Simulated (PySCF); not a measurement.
Isomers of C3H11NSi2, from PBE0-D3(BJ)/def2-SVP geometry optimisation, gas phase in PySCF 2.14.0. One conformer each, no zero-point energy, no frequencies.

**Question.** Which is lower in electronic energy at this level?
A. `[CH3:1][NH:2][SiH:3]1[CH2:4][SiH2:5][CH2:6]1` with C1–N2–Si3–C4 -165°: A = 4791, B = 1378, C = 1237 MHz, dipole 1.42 D
B. `[CH3:1][NH:2][CH:3]1[SiH2:4][CH2:5][SiH2:6]1` with C1–N2–C3–Si4 -173°, N2–C3–Si4–C5 144°, C3–Si4–C5–Si6 -20°, Si4–C5–Si6–C3 20°, N2–C3–Si6–C5 -144°: A = 3721, B = 1668, C = 1234 MHz, dipole 1.13 D

**Answer.** A. That is `CN[SiH]1C[SiH2]C1`, 28.8 kcal/mol below the other.

| SMILES | mapped SMILES | E (Eh) | relative (kcal/mol) | relative (kJ/mol) | dipole (D) |
| --- | --- | --- | --- | --- | --- |
| CN[SiH]1C[SiH2]C1 | [CH3:1][NH:2][SiH:3]1[CH2:4][SiH2:5][CH2:6]1 | -753.94921 | 0.0 | 0.0 | 1.42 |
| CNC1[SiH2]C[SiH2]1 | [CH3:1][NH:2][CH:3]1[SiH2:4][CH2:5][SiH2:6]1 | -753.90324 | 28.8 | 120.7 | 1.13 |

Of two timed runs behind this (PBE0-D3(BJ)/def2-SVP geometry optimisation; inputs of 17 atoms), the shorter took 51 s of wall time and the longer 3 min, on one thread (processor not recorded).
